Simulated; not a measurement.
Consider the homolysis of the B–Si bond: `CB([SiH3])Br` → `C[B]Br`• + `[SiH3]`•.

Isolated molecules relaxed with PBE0-D4/def2-TZVP; ΔE leaves out vibrations. CCSD(T)/CBS is the MP2 limit (def2-TZVPP, def2-QZVPP) plus CCSD(T) − MP2 in def2-TZVPP, frozen cores. This one scheme is used for every species. Functionals use def2-TZVPP. B3LYP here is the variant with VWN-RPA as its local correlation; programs differ in this. No spin–orbit coupling; open shells (•) take unrestricted orbitals. For Br outer-core shells are correlated without core-valence functions, which leaves a few kJ/mol of doubt a bond. Scalar relativity is left out up to krypton.

| level | ΔE (kcal/mol) | difference from CCSD(T)/CBS |
| --- | --- | --- |
| PBE-D4 | 84.2 | -4.0 |
| B3LYP-D4 | 83.8 | -4.4 |
| BHLYP-D4 | 84.2 | -4.0 |
| revPBE | 77.6 | -10.6 |
| r2SCAN | 79.8 | -8.4 |
| PBE0 | 82.7 | -5.5 |
| r2SCAN0 | 79.8 | -8.4 |
| LC-ωPBE | 82.8 | -5.4 |
| RPA@PBE/def2-TZVPP | 82.3 | -5.9 |
| HF/def2-SVP | 63.4 | -24.8 |
| CCSD/def2-SVP | 81.7 | -6.5 |
| HF/def2-TZVPP | 62.7 | -25.5 |
| MP2/def2-TZVPP | 86.5 | -1.7 |
| HF/def2-QZVPP | 62.5 | -25.7 |
| SCS-MP2/def2-QZVPP | 88.5 | 0.3 |
| CCSD/CBS(def2) | 86.5 | -1.7 |
| CCSD(T)/CBS | 88.2 | 0 |

Largest T1 diagnostic among the species: 0.015.

In def2-TZVPP, CCSD(T) changes the Hartree–Fock value by +23.0 kcal/mol (the triples alone add +1.7 kcal/mol) and MP2 changes it by +23.8 kcal/mol; breaking electron pairs costs correlation energy, which Hartree–Fock lacks. At CCSD(T), def2-SVP lies −5.2 kcal/mol from the extrapolated value and def2-TZVPP −2.6 kcal/mol: correlation converges slowly with the basis, and small sets miss more of it in the bonded molecule than in its fragments.

CCSD(T)/CBS has its own doubt, a few kJ/mol and more with outer-core shells, so smaller differences from it don't rank the levels.

Wall times of runs on species here (4 to 10 atoms): PBE-D4/def2-TZVPP single point (3 runs), 0.6 to 2.9 s each; PBE0-D4/def2-TZVPP single point (3 runs), 0.6 to 2.9 s each; B3LYP-D4/def2-TZVPP single point (3 runs), 0.65 to 3.8 s each; MP2/def2-QZVPP single point (2 runs), 7 to 17 s each; CCSD(T)/def2-TZVPP single point (3 runs), 2.5 s to 2 min each; PBE0-D4/def2-TZVP vibrational analysis (3 runs), 19 to 68 s each. They ran on 2 to 4 threads of AMD EPYC 7R13 or AMD EPYC 9R45 (where recorded). Some hosts were shared, so the times are rough. The program was a development build.
